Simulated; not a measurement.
Charge is removed step by step from the 5d5/2 level of neutral tennessine, starting from [Xe] 4f14 5d(3/2: 4, 5/2: 6) 5f14 6s2 6p6 6d10 7s2 7p5. Method: Dirac Kohn-Sham, BLYP, spin-unpolarised, spherical densities, finite nucleus; open shells fill j = l - 1/2 first; Fermi nuclear charge, rms radius 6.13 fm (estimated from 0.836 A^(1/3) + 0.57 fm); computed with a radial shooting solver on a logarithmic mesh with Libxc functionals.

removed (e)  E - E(0) (eV)  eigenvalue (eV)  E minus straight line (eV)
0                    0.000          -349.73                       0.000
0.1                 35.084          -351.95                      -1.028
0.2                 70.390          -354.19                      -1.834
0.3                 105.92          -356.45                      -2.414
0.4                 141.68          -358.74                      -2.767
0.5                 177.67          -361.04                      -2.890
0.6                 213.89          -363.36                      -2.782
0.7                 250.34          -365.71                      -2.441
0.8                 287.03          -368.07                      -1.865
0.9                 323.96          -370.44                      -1.052
1                   361.12          -372.84                       0.000

Removing the whole electron costs 361.12 eV by Delta-SCF, against 349.73 eV from minus the eigenvalue at the starting occupation. Slater's transition state (half an electron removed) gives 361.04 eV. Integrating minus the eigenvalue over the occupation (Janak's theorem) gives 361.12 eV. The mean slope of the eigenvalue, de/dn, is 23.1 eV per electron.

Run times: 11 timed runs behind this needed 0.28 s of wall time each, on one thread (processor not recorded).
